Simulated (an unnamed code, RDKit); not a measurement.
System: aminoborane, sum formula BNH4, charge 0, multiplicity 1. SMILES: NB

Atoms: B1, N2, H3, H4, H5, H6. Bonds: B1-N2, B1-H3, B1-H4, N2-H5, N2-H6.

Optimised bond lengths (Å) and angles (degrees) at several levels: UFF with RDKit; SVWN5/def2-TZVP with the unnamed code; PBE/def2-TZVP with the unnamed code.

```json
[
 {"coordinate": "B1-N2", "UFF": "1.521", "SVWN5/def2-TZVP": "1.379", "PBE/def2-TZVP": "1.393"},
 {"coordinate": "B1-H3", "UFF": "1.182", "SVWN5/def2-TZVP": "1.205", "PBE/def2-TZVP": "1.203"},
 {"coordinate": "N2-H5", "UFF": "1.045", "SVWN5/def2-TZVP": "1.018", "PBE/def2-TZVP": "1.015"},
 {"coordinate": "N2-B1-H3", "UFF": "120.4", "SVWN5/def2-TZVP": "118.8", "PBE/def2-TZVP": "118.9"},
 {"coordinate": "H3-B1-H4", "UFF": "119.7", "SVWN5/def2-TZVP": "122.5", "PBE/def2-TZVP": "122.3"},
 {"coordinate": "B1-N2-H5", "UFF": "106.9", "SVWN5/def2-TZVP": "123.2", "PBE/def2-TZVP": "123.4"},
 {"coordinate": "H5-N2-H6", "UFF": "107.0", "SVWN5/def2-TZVP": "113.6", "PBE/def2-TZVP": "113.3"}
]
```
